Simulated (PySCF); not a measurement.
**Adiabatic ionisation energy: calculation against experiment**

Level of theory: ωB97X-D3(BJ)/ma-def2-TZVP single points in PySCF, grid level 2; every species was optimised with PBE0-D3(BJ)/ma-def2-SVP. ωB97X-D3(BJ) is ωB97X-V with D3(BJ) in place of VV10. Zero-point energies come from unscaled GFN2-xTB harmonic frequencies. These were taken at the GFN2-xTB minima.

| molecule | computed / eV | measured / eV | difference |
| --- | --- | --- | --- |
| catechol, `Oc1ccccc1O` (C6H6O2) | 7.86 | 8.15 | -0.29 |
| 2-cyano-2-propyl radical, `C[C](C)C#N` (C4H6N•, doublet) | 8.44 | 8.20 | 0.24 |
| phenoxy radical, `[O]c1ccccc1` (C6H5O•, doublet) | 8.61 | 8.56 | 0.05 |
| tetrasilane, `[SiH3][SiH2][SiH2][SiH3]` (H10Si4) | 8.83 | 8.90 | -0.07 |
| 1,4-difluorobenzene, `Fc1ccc(F)cc1` (C6H4F2) | 8.95 | 9.16 | -0.21 |
| 2-heptyne, `CC#CCCCC` (C7H12) | 9.02 | 9.25 | -0.23 |
| triethylborane, `CCB(CC)CC` (C6H15B) | 9.13 | 9.60 | -0.47 |

Measured values: NIST Chemistry WebBook, evaluated or the median of agreeing entries. Mean signed difference -0.14 eV, mean absolute 0.22 eV, over these rows.

triethylborane: the gap is larger than usual, and may come from another state, site, conformer or species, from an onset or band maximum that doesn't mark the energy named, from the functional or basis, or from an outlying measurement.

Question: What do calculation and experiment give for `C#CC=C(CC)CC` (C8H12)?

Answer: Computed 8.23 eV, measured 8.54 eV.

Timing: 8 timed runs behind this (inputs of 11 to 22 atoms) took 4.3 to 22 min of wall time each (median 12 min), on one thread of various Arm Neoverse and Intel Xeon processors. The hosts were shared, so the times are rough.
